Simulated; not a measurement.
The gradient vanishes at this geometry of Si(SiH3)4.

```xyz
17

Si     0.1182    -0.1182     1.3291
Si     2.1315     0.0772    -0.0404
H      2.9839     0.9976     0.7552
H      2.8256    -1.2329    -0.1169
H      2.0055     0.6151    -1.4259
Si     0.0094     2.0337     0.1613
H     -0.2791     2.0887    -1.2952
H     -1.0317     2.7996     0.8965
H      1.3176     2.7018     0.4011
Si    -2.0337    -0.0094     0.1613
H     -2.0887     0.2791    -1.2952
H     -2.7018    -1.3176     0.4011
H     -2.7996     1.0317     0.8965
Si    -0.0772    -2.1315    -0.0404
H     -0.9976    -2.9839     0.7552
H     -0.6151    -2.0055    -1.4259
H      1.2329    -2.8256    -0.1169
```
Charge 0, spin multiplicity 1.

### Question
A frequency calculation with PBE0/def2-TZVP, restricted follows. What does it show?

### Answer
Saddle of order 2, 140i, 69i cm⁻¹. Modes (cm⁻¹): 140i, 69i, 57, 110, 171, 187 (the lowest ones). The lowest imaginary mode moves mainly H8, H13, H11, H7, H9. Stepping along it and relaxing lowers the energy by 222.6 kJ/mol: the bonds are kept, in a shape that is tetrahedral (that point against this one: Si–Si 2.34 against 2.44/2.45 Å; sorted bond angles differing by up to 37°; H–Si–Si–Si torsions 60° against 5/16/42°), and the point group is then Td (minimum).
